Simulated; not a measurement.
Gas-phase electronic energies from the program, PBE0-D4/def2-TZVP geometries. CCSD(T)/CBS adds triple-zeta CCSD(T) − MP2 to the extrapolated MP2 energy (def2 sets, frozen cores). This one scheme is used for every species. DFT in def2-TZVPP.

Consider the formal exchange of groups at a B–C bond: `BC(C)F` + `C1=CC1` → `BC1=CC1` + `CCF`.

```
        level  ΔE (kJ/mol)  difference from CCSD(T)/CBS
     BHLYP-D4        -55.2                         13.6
 CAM-B3LYP-D4        -58.9                          9.9
     PBE-QIDH        -72.9                         -4.1
          PBE        -78.1                         -9.3
       revPBE        -74.6                         -5.8
         BLYP        -65.2                          3.6
      LC-ωPBE        -61.9                          6.9
CCSD/def2-SVP        -55.5                         13.3
HF/def2-TZVPP        -35.4                         33.4
HF/def2-QZVPP        -36.0                         32.8
  CCSD(T)/CBS        -68.8                            0
```

Largest T1 diagnostic among the species: 0.011.

From BLYP to BHLYP (50 % exact exchange), in def2-TZVPP and without D4, ΔE moves by +10.9 kJ/mol. Leaving LDA and LC-ωPBE aside and taking each functional with its dispersion term where it has one, the values, not all of them listed here, spread over 23.6 kJ/mol, from PBE-D4 to BHLYP-D4. LDA lies −9.1 kJ/mol from PBE without D4. At CCSD(T), def2-SVP lies +6.2 kJ/mol from the extrapolated value and def2-TZVPP −1.1 kJ/mol.

CCSD(T)/CBS has its own doubt, a few kJ/mol and more with outer-core shells, so smaller differences from it don't rank the levels.

Wall-clock times of runs on species here (7 to 10 atoms): CCSD(T)/def2-SVP single point (4 runs), 0.25 to 2.6 s each; BHLYP-D4/def2-TZVPP single point (4 runs), 0.3 to 2 s each; PBE0-D4/def2-TZVP relaxation (4 runs), 1.4 to 32 s each; PBE0-D4/def2-TZVP vibrational analysis (4 runs), 9.5 to 99 s each. They ran on 2 to 4 threads of various AMD EPYC, Arm Neoverse and Intel Xeon processors (where recorded). Some hosts were shared with other jobs. The program was a development build.
